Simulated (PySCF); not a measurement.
PySCF input (CCSD(T)/cc-pVDZ):

```python
from pyscf import gto, scf, mp, cc as ccmod

mol = gto.M(
    atom='''
    Al   -0.00000000   -0.00000000   -0.73119133
    O     0.00000000    0.00000000    0.95029607
    H     0.00000000    0.00000000    1.90311872
    ''',
    basis='cc-pvdz',
    charge=0,
    spin=0,
    verbose=4,
)

mf = scf.RHF(mol)
mf.conv_tol = 1e-10
mf.max_cycle = 100
mf.kernel()
mp2 = mp.MP2(mf, frozen=6).run()
cc = ccmod.CCSD(mf, frozen=6)
cc.max_cycle = 100
cc.kernel()
et = cc.ccsd_t()
print(f'E(CCSD(T)) = {cc.e_tot + et:.9f}')
```

Output:

```
PySCF version 2.14.0

[INPUT] verbose = 4
[INPUT] num. atoms = 3
[INPUT] num. electrons = 22
[INPUT] charge = 0
[INPUT] spin (= nelec alpha-beta = 2S) = 0
[INPUT] symmetry False subgroup None
[INPUT] Mole.unit = angstrom
[INPUT] Symbol           X                Y                Z      unit          X                Y                Z       unit  Magmom
[INPUT]  1 Al     0.000000000000   0.000000000000  -0.731191330000 AA    0.000000000000   0.000000000000  -1.381751358356 Bohr   0.0
[INPUT]  2 O      0.000000000000   0.000000000000   0.950296070000 AA    0.000000000000   0.000000000000   1.795799309551 Bohr   0.0
[INPUT]  3 H      0.000000000000   0.000000000000   1.903118720000 AA    0.000000000000   0.000000000000   3.596373163333 Bohr   0.0

nuclear repulsion = 39.7840650601183
number of shells = 13
number of NR pGTOs = 74
number of NR cGTOs = 37
basis = cc-pvdz
ecp = {}

******** <class 'pyscf.scf.hf.RHF'> ********
method = RHF
initial guess = minao
damping factor = 0
level_shift factor = 0
DIIS = <class 'pyscf.scf.diis.CDIIS'>
diis_start_cycle = 1
diis_space = 8
diis_damp = 0
SCF conv_tol = 1e-10
SCF conv_tol_grad = None
SCF max_cycles = 100
direct_scf = True
direct_scf_tol = 1e-13
Set gradient conv threshold to 1e-05
Initial guess from minao.
init E= -317.2929400972
  HOMO = -0.274642752675216  LUMO = 0.0310291417316357  gap/eV = 8.31776
cycle= 1 E= -317.334591202681  delta_E= -0.0417  |g|= 0.562  |ddm|= 1.34
  HOMO = -0.310150631488483  LUMO = 0.0736359831970227  gap/eV = 10.44337
cycle= 2 E= -317.373282683432  delta_E= -0.0387  |g|= 0.411  |ddm|= 0.606
  HOMO = -0.315158237860794  LUMO = 0.0690540058702518  gap/eV = 10.45495
cycle= 3 E= -317.404921309803  delta_E= -0.0316  |g|= 0.0271  |ddm|= 0.223
  HOMO = -0.314168953548241  LUMO = 0.0705693136472272  gap/eV = 10.46926
cycle= 4 E= -317.405425725693  delta_E= -0.000504  |g|= 0.00567  |ddm|= 0.0627
  HOMO = -0.312958421429309  LUMO = 0.0711010221473302  gap/eV = 10.45079
cycle= 5 E= -317.405457323612  delta_E= -3.16e-05  |g|= 0.00157  |ddm|= 0.0173
  HOMO = -0.312980301385271  LUMO = 0.0709641329187935  gap/eV = 10.44766
cycle= 6 E= -317.405459137884  delta_E= -1.81e-06  |g|= 0.000282  |ddm|= 0.00404
  HOMO = -0.3129733748367  LUMO = 0.0709757512889708  gap/eV = 10.44779
cycle= 7 E= -317.405459191945  delta_E= -5.41e-08  |g|= 3.67e-05  |ddm|= 0.000682
  HOMO = -0.312966214983557  LUMO = 0.0709764168934417  gap/eV = 10.44761
cycle= 8 E= -317.405459192751  delta_E= -8.06e-10  |g|= 6.74e-06  |ddm|= 8.34e-05
  HOMO = -0.312966634344316  LUMO = 0.070976285142103  gap/eV = 10.44762
cycle= 9 E= -317.405459192775  delta_E= -2.39e-11  |g|= 1.05e-06  |ddm|= 1.18e-05
  HOMO = -0.31296665356771  LUMO = 0.0709761965430639  gap/eV = 10.44762
Extra cycle  E= -317.405459192776  delta_E= -1.08e-12  |g|= 4.3e-07  |ddm|= 1.26e-06
converged SCF energy = -317.405459192776

******** <class 'pyscf.mp.mp2.RMP2'> ********
nocc = 5, nmo = 31
frozen orbitals 6
E(RMP2) = -317.642878872396  E_corr = -0.237419679619666
E(SCS-RMP2) = -317.639762301385  E_corr = -0.234303108608847
E_corr(same-spin) = -0.0583852003093296
E_corr(oppo-spin) = -0.179034479310336

******** <class 'pyscf.cc.ccsd.CCSD'> ********
CC2 = 0
CCSD nocc = 5, nmo = 31
frozen orbitals 6
max_cycle = 100
direct = 0
conv_tol = 1e-07
conv_tol_normt = 1e-05
diis_space = 6
diis_start_cycle = 0
diis_start_energy_diff = 1e+09
Init t2, MP2 energy = -317.642878869948  E_corr(MP2) -0.23741967717119
Init E_corr(CCSD) = -0.237419677171269
cycle = 1  E_corr(CCSD) = -0.242672092833426  dE = -0.00525241566  norm(t1,t2) = 0.0649109
cycle = 2  E_corr(CCSD) = -0.250744448767064  dE = -0.00807235593  norm(t1,t2) = 0.0251069
cycle = 3  E_corr(CCSD) = -0.25168309489286  dE = -0.000938646126  norm(t1,t2) = 0.0142633
cycle = 4  E_corr(CCSD) = -0.253656632801015  dE = -0.00197353791  norm(t1,t2) = 0.00620458
cycle = 5  E_corr(CCSD) = -0.253603192426429  dE = 5.34403746e-05  norm(t1,t2) = 0.00102244
cycle = 6  E_corr(CCSD) = -0.253559578708828  dE = 4.36137176e-05  norm(t1,t2) = 0.000416399
cycle = 7  E_corr(CCSD) = -0.253559560595865  dE = 1.81129625e-08  norm(t1,t2) = 0.000139559
cycle = 8  E_corr(CCSD) = -0.253563386776093  dE = -3.82618023e-06  norm(t1,t2) = 3.99938e-05
cycle = 9  E_corr(CCSD) = -0.253562749589091  dE = 6.37187002e-07  norm(t1,t2) = 1.33601e-05
cycle = 10  E_corr(CCSD) = -0.253563165732642  dE = -4.16143551e-07  norm(t1,t2) = 4.04998e-06
cycle = 11  E_corr(CCSD) = -0.253563241286264  dE = -7.55536222e-08  norm(t1,t2) = 1.14544e-06
CCSD converged
E(CCSD) = -317.6590224340626  E_corr = -0.253563241286264
CCSD(T) correction = -0.00571132308450707
E(CCSD(T)) = -317.664733757
```
